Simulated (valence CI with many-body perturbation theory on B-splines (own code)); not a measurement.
# From CI to CI+MBPT in W3+

Calculated by configuration interaction combined with many-body perturbation theory (CI+MBPT): three valence electrons over a frozen Dirac-Fock core [Xe] 4f14, radial functions for each j: 9 s, 9 p, 10 d, 8 f, 5 g, 3 h, 1 i, with the one-electron correlation potential Σ1, the two-electron term Σ2, the three-electron term Σ3, Breit, model QED; selected CI, second order for the rest, scaled by the run's own slope (own B-spline code, finite nucleus).

Against 53 firmly paired measured levels this calculation errs by 1247 cm⁻¹ on average and by 2882 at most. With 11 doubtful pairs counted in, the figures over all 64 are 1259 and 2882. The measured levels come from a selection out of J. Phys. B 45, 035001 (2012).

Each rung adds one term. CI alone is the Dirac-Coulomb CI over the frozen core; QED comes last and gives the full result, which names the levels. Energies are above 5d3 4F_3/2 on the same rung, in cm⁻¹. A blank means that the level has no clear partner on that rung.

Names give the largest LS component (configuration and term), which can be under half, so a name can repeat, a term be missing and a line seem to break the LS rules; names also repeat where a configuration has a term twice. Letters in brackets count levels of one name in rising energy.

```
         Level  CI alone   + Σ1   + Σ2   + Σ3  + Breit   Full
    5d3 4F_5/2      2893   3419   3530   3536     3445   3459
    5d3 4F_7/2      5670   6553   6792   6798     6650   6672
    5d3 4F_9/2      8025   9073   9402   9392     9226   9252
5d3 4P_3/2 [a]      9590  10110  10618  10740    10704  10720
    5d3 4P_1/2     11058  11768  12162  12294    12227  12247
    5d3 2G_7/2     13984  15153  15645  15584    15432  15461
    5d3 2H_9/2     15109  16302  16451  16440    16277  16304
    5d3 4P_5/2     16155  17363  17734  17730    17561  17590
    5d3 2P_1/2     16438  17942  18817  19004    18819  18868
5d3 4P_3/2 [b]     16788  18203  19126  19117    18943  18984
   5d3 2H_11/2     20951  22506  22528  22533    22319  22354
5d3 2D_5/2 [a]     20270  22120  23590  23534    23326  23382
    5d3 2G_9/2     21914  23955  24498  24470    24178  24231
    5d3 2P_3/2     21722  24012  25812  25949    25666  25740
    5d3 2F_5/2     25875  27823  28724  28831    28700  28757
    5d3 2F_7/2     26760  28589  29191  29297    29121  29173
 5d2 6s 4F_3/2     25914  28921  33609  33772    33914  34178
 5d2 6s 4F_5/2     28427  31504  36053  36205    36297  36562
 5d2 6s 4F_7/2     31346  35081  40007  40174    40188  40475
5d3 2D_5/2 [b]                   44700  44746    44560  44636
 5d2 6s 4F_9/2     34918  39145  44281  44443    44383  44686
    5d3 2D_3/2     41624  43754  45224  45240    45049  45104
 5d2 6s 4P_1/2     38795  42282  46992  47161    47259  47537
 5d2 6s 2F_5/2                   47514  47580    47633  47882
 5d2 6s 4P_3/2     40537  44358  49165  49324    49364  49651
 5d2 6s 4P_5/2            46222  50785  50858    50849  51104
 5d2 6s 2D_3/2     44011  48037  53532  53579    53584  53864
 5d2 6s 2F_7/2     45148  49117  54246  54283    54261  54520
 5d2 6s 2D_5/2     47996  52555  58101  58158    58051  58348
 5d2 6s 2G_9/2     49500  53782  58586  58653    58622  58909
 5d2 6s 2G_7/2     50405  54882  59883  59948    59872  60161
```

**Question.** How does the ionisation energy move along the ladder, and which term matters most?

**Answer.** CI alone 36.003, + Σ1 37.304, + Σ2 37.931, + Σ3 37.929, + Breit 37.931, + QED 37.938 eV. The largest step is Σ1, 1.301 eV. NIST lists 38.2 ± 0.4 eV (semi-empirical).

Cost: the run behind this took 3.1 min of wall time on one thread of Intel Xeon at 2.3 GHz. The host was shared, so the time is rough.
